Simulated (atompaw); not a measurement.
**Scattering properties, PAW (atompaw) potential for Cm (Z = 96)**

| Item | Value |
| --- | --- |
| Element | Cm (Z = 96) |
| Generator | atompaw 4.2.0.5 |
| Type | PAW |
| Functional | LDA (PW92) |
| Relativity | scalar-relativistic |
| Frozen core | [Xe] 4f14 5d10 6s2 |
| Valence charge | 16 |
| Reference configuration | 5f6 6p6 6d2 7s2 7p0 |
| Partial waves | 7s (bound): rc 3.00 bohr; 7s channel at 0.05 Ry: rc 3.00 bohr; 6p (bound): rc 2.70 bohr; 7p (bound, empty): rc 3.00 bohr; 6d (bound): rc 3.00 bohr; 6d channel at 0.15 Ry: rc 3.00 bohr; 5f (bound): rc 1.50 bohr; 5f channel at 0.55 Ry: rc 1.50 bohr |
| Local potential | bessel scheme, radius 2.85 bohr |
| Core correction | smooth core density matched at 1.95 bohr |
| Augmentation charge | sinc compensation charge, radius 2.70 bohr; PAW radius 3.00 bohr; waves and projectors: custom polynom vanderbiltortho |

The phase is arctan(r·u′/u) with u = r·R(r), unwrapped; energies in Ry, scanned from -4 to 5 Ry. A pole is an energy at which the radial function vanishes at the test radius. The pseudo phase is shifted by a multiple of π to meet the all-electron one at the reference energy, and phase errors are pseudo minus all-electron; the curves can meet again beyond the range given. Levels narrower than the energy grid can be missing from the lists of poles.

| channel | radius (bohr) | reference energy (Ry) | poles, all-electron | poles, pseudo | unbroken range about the reference energy with phases within 0.05 rad | phase error 1 Ry above the reference energy (rad) |
| --- | --- | --- | --- | --- | --- | --- |
| s | 3.02 | -0.38 | 1.84 | 1.84 | below 4.2 | -0.000 |
| p | 3.02 | -0.09 | -1.95, 3.65 | -1.95, 3.77 | the whole range | +0.011 |
| d | 3.02 | -0.22 | 0.57 | 0.58 | below 2.9 | +0.000 |
| f | 3.02 | -0.79 | -0.74, 3.54 | -0.74, 3.69 | below 4.8 | +0.000 |

Note: ghost state, extra bound levels that the all-electron valence spectrum of the same l lacks: s at -70.7 eV. A true bound ghost makes a file unfit for plane-wave use.

Phases in the f channel:

```json
{"E (Ry)": "-4.00", "all-electron": "1.414", "pseudo": "1.414"}
{"E (Ry)": "-3.76", "all-electron": "1.409", "pseudo": "1.410"}
{"E (Ry)": "-3.52", "all-electron": "1.405", "pseudo": "1.405"}
{"E (Ry)": "-3.28", "all-electron": "1.399", "pseudo": "1.399"}
{"E (Ry)": "-3.04", "all-electron": "1.393", "pseudo": "1.394"}
{"E (Ry)": "-2.80", "all-electron": "1.387", "pseudo": "1.387"}
{"E (Ry)": "-2.56", "all-electron": "1.379", "pseudo": "1.380"}
{"E (Ry)": "-2.32", "all-electron": "1.371", "pseudo": "1.371"}
{"E (Ry)": "-2.08", "all-electron": "1.361", "pseudo": "1.361"}
{"E (Ry)": "-1.84", "all-electron": "1.349", "pseudo": "1.349"}
{"E (Ry)": "-1.60", "all-electron": "1.333", "pseudo": "1.333"}
{"E (Ry)": "-1.36", "all-electron": "1.311", "pseudo": "1.311"}
{"E (Ry)": "-1.12", "all-electron": "1.270", "pseudo": "1.270"}
{"E (Ry)": "-0.88", "all-electron": "1.013", "pseudo": "1.013"}
{"E (Ry)": "-0.64", "all-electron": "-1.734", "pseudo": "-1.734"}
{"E (Ry)": "-0.40", "all-electron": "-1.819", "pseudo": "-1.818"}
{"E (Ry)": "-0.16", "all-electron": "-1.864", "pseudo": "-1.864"}
{"E (Ry)": "0.08", "all-electron": "-1.910", "pseudo": "-1.910"}
{"E (Ry)": "0.32", "all-electron": "-1.966", "pseudo": "-1.966"}
{"E (Ry)": "0.56", "all-electron": "-2.045", "pseudo": "-2.045"}
{"E (Ry)": "0.80", "all-electron": "-2.166", "pseudo": "-2.166"}
{"E (Ry)": "1.04", "all-electron": "-2.376", "pseudo": "-2.375"}
{"E (Ry)": "1.28", "all-electron": "-2.776", "pseudo": "-2.771"}
{"E (Ry)": "1.52", "all-electron": "-3.419", "pseudo": "-3.404"}
{"E (Ry)": "1.76", "all-electron": "-3.963", "pseudo": "-3.947"}
{"E (Ry)": "2.00", "all-electron": "-4.258", "pseudo": "-4.245"}
{"E (Ry)": "2.24", "all-electron": "-4.418", "pseudo": "-4.406"}
{"E (Ry)": "2.48", "all-electron": "-4.516", "pseudo": "-4.504"}
{"E (Ry)": "2.72", "all-electron": "-4.582", "pseudo": "-4.570"}
{"E (Ry)": "2.96", "all-electron": "-4.631", "pseudo": "-4.618"}
{"E (Ry)": "3.20", "all-electron": "-4.669", "pseudo": "-4.655"}
{"E (Ry)": "3.44", "all-electron": "-4.701", "pseudo": "-4.685"}
{"E (Ry)": "3.68", "all-electron": "-4.729", "pseudo": "-4.711"}
{"E (Ry)": "3.92", "all-electron": "-4.755", "pseudo": "-4.734"}
{"E (Ry)": "4.16", "all-electron": "-4.781", "pseudo": "-4.755"}
{"E (Ry)": "4.40", "all-electron": "-4.807", "pseudo": "-4.776"}
{"E (Ry)": "4.64", "all-electron": "-4.836", "pseudo": "-4.796"}
{"E (Ry)": "4.88", "all-electron": "-4.870", "pseudo": "-4.818"}
```

Time and hardware: the atompaw run behind this took 11 s (wall time) on one thread (processor not recorded).
